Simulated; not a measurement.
Consider the redistribution: `B[SiH](C)CF` + `OCO[SiH2]F` → `B[SiH](C)CO` + `FCO[SiH2]F`.

Program: an electronic-structure code. Geometries: PBE0-D4/def2-TZVP. ΔE: electronic, gas phase. CCSD(T)/CBS is the MP2 limit (def2-TZVPP, def2-QZVPP) plus CCSD(T) − MP2 in def2-TZVPP, frozen cores. Functionals use def2-TZVPP. One conformer a species, not always the lowest.

```json
{"level": "PBE-D4", "ΔE (eV)": "0.03"}
{"level": "CCSD(T)/def2-TZVPP", "ΔE (eV)": "0.04"}
```

Q: What does CCSD(T)/CBS give? (Best estimate.)

A: Computed: +0.05 eV. The listed levels differ from it by -0.02, -0.01 eV.

Largest T1 diagnostic among the species: 0.012.

In def2-TZVPP, CCSD(T) changes the Hartree–Fock value by −0.04 eV (the triples alone add −0.01 eV) and MP2 changes it by −0.05 eV.

CCSD(T)/CBS has its own doubt, a few kJ/mol and more with outer-core shells, so smaller differences from it don't rank the levels.

Wall-clock times of runs on species here: PBE0-D4/def2-TZVP vibrational analysis (3 runs), 88 s to 3.7 min each. They ran on 4 threads of AMD EPYC 9B14 (where recorded). Some shared hosts; development build.
